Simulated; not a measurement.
H2OSi, SMILES `O[SiH]` (charge 0, multiplicity 1).

Cartesian coordinates (Å):
```xyz
4

O     -0.6860    -0.3627    -0.0515
Si     0.5806     0.6961     0.0929
H     -1.5513     0.0527    -0.0056
H      1.6567    -0.3861    -0.0358
```
Charge 0, multiplicity 1.

Frozen-core energies in 6-31g from the program at a geometry from PBE0-D3(BJ)/def2-TZVP; the HF reference has <S^2> = 0.00 and the T1 diagnostic is 0.020.

```json
[
 {"level": "HF", "energy (Ha)": "-364.85718"},
 {"level": "MP2", "energy (Ha)": "-365.02804"},
 {"level": "CCSD", "energy (Ha)": "-365.04287"},
 {"level": "CCSD(T)", "energy (Ha)": "-365.04634"}
]
```

Estimate the energies of CCSDT, CCSDT(Q) and CCSDTQ, and give each level's difference from CCSDTQ.


```csv
level,energy (Ha),difference from CCSDTQ (mHa)
MP2,-365.02804,19.29
CCSD,-365.04287,4.46
CCSD(T),-365.04634,0.99
CCSDT,-365.04671,0.63
CCSDT(Q),-365.04742,-0.08
CCSDTQ,-365.04734,0.00
```
